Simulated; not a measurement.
Ga(NH2tBu)Me3 (C₇H₂₀GaN). Total charge 0; singlet. Geometry PBE-D4/def2-SVP, basis def2-TZVP.

```csv
run,HOMO (eV),LUMO (eV)
A,-5.47,-0.65
B,-5.70,-0.09
C,-6.68,0.16
D,-5.40,-0.51
```

Task: The runs used PBE, PBE0, r2SCAN, revPBE. Estimate which is which.

Result: A PBE (0 % exact exchange); B r2SCAN (0 % exact exchange); C PBE0 (25 % exact exchange); D revPBE (0 % exact exchange). Exact exchange lowers occupied and raises empty levels; among semilocal functionals meta-GGAs tend to open the gap a little, and such runs are hard to tell apart. The gap grows from 4.82 eV (PBE) to 6.83 eV (PBE0).

Run times: 4 timed runs behind this (inputs of 29 atoms) took 7.5 to 15 s of wall time each, on 4 threads of Arm Neoverse V2. The hosts were shared, so the times are rough. The program was a development build.
